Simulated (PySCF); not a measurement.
# Radial density of Rn(2+) (radon, charge +2)

UHF, [Xe] 4f14 5d10 6s2 6p4, high-spin 3P determinant. Calculation: PySCF 2.14, in def2-TZVP with the def2 core potential (60 electrons) (6s5p3d2f, 50 functions); a scalar-relativistic core potential. This is the valence pseudo-density: the core potential removes the inner electrons and smooths the orbitals near the nucleus.

| r (bohr) | 4πr²ρ (e/bohr) | 4πr²(ρα − ρβ) |
| --- | --- | --- |
| 0.00222 | 1.016e-05 | 0.0000 |
| 0.00374 | 2.794e-05 | 0.0000 |
| 0.00629 | 7.327e-05 | 0.0000 |
| 0.0106 | 0.0001718 | 0.0000 |
| 0.0178 | 0.0003337 | 0.0000 |
| 0.0299 | 0.0005470 | 0.0000 |
| 0.0503 | 0.0007113 | 0.0000 |
| 0.0847 | 0.001239 | 0.0000 |
| 0.142 | 0.006652 | 0.0001 |
| 0.240 | 0.09041 | 0.0016 |
| 0.403 | 2.342 | 0.0425 |
| 0.678 | 21.49 | 0.2686 |
| 1.14 | 15.98 | 0.0142 |
| 1.92 | 4.961 | 1.2781 |
| 3.23 | 0.8671 | 0.3624 |
| 5.42 | 0.01019 | 0.0032 |

Energies and moments cover only the electrons outside the core potential. Spin-orbit coupling is strong in this species (close to jj coupling), so the high-spin LS determinant is a model state, not a physical level.

Timing: the PySCF run behind this took 0.24 s (wall time) on one thread of Arm Neoverse V1. The host was shared with other jobs, which can slow a run. Work shared with other runs, such as the integrals, isn't counted.
